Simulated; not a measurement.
Values are calculated unless marked as measured or tabulated.
Species: Pu88+. Configuration: [He] 2s2 2p1 7s1 (not the ground configuration). Code: a radial shooting solver on a logarithmic mesh with Libxc functionals. Model: scalar-relativistic Kohn-Sham, PBE, spin-unpolarised, spherical densities, finite nucleus; Fermi nuclear charge, rms radius 5.8948 fm.

Unscreened Slater integrals over Kohn-Sham orbitals (hartree).

| integral | value |
|---|---|
| F0(7s,7s) | 1.1714 |
| F0(7s,2p) | 1.8000 |
| G1(7s,2p) | 0.048550 |
| F0(7s,2s) | 1.7933 |
| G0(7s,2s) | 0.036638 |
| F0(7s,1s) | 1.9112 |
| G0(7s,1s) | 0.041884 |
| F0(2p,2p) | 18.279 |
| F2(2p,2p) | 8.6142 |
| F0(2p,2s) | 17.372 |
| G1(2p,2s) | 10.074 |
| F0(2p,1s) | 24.986 |
| G1(2p,1s) | 4.8307 |
| F0(2s,2s) | 16.850 |
| F0(2s,1s) | 24.149 |
| G0(2s,1s) | 2.6830 |
| F0(1s,1s) | 72.959 |

Derived for the open shells (J is the average intra-shell exchange parameter used in DFT+U). 2p: J = F2/5 = 1.723 hartree.

Timing: the calculation behind this took 0.07 s on one thread (processor not recorded).
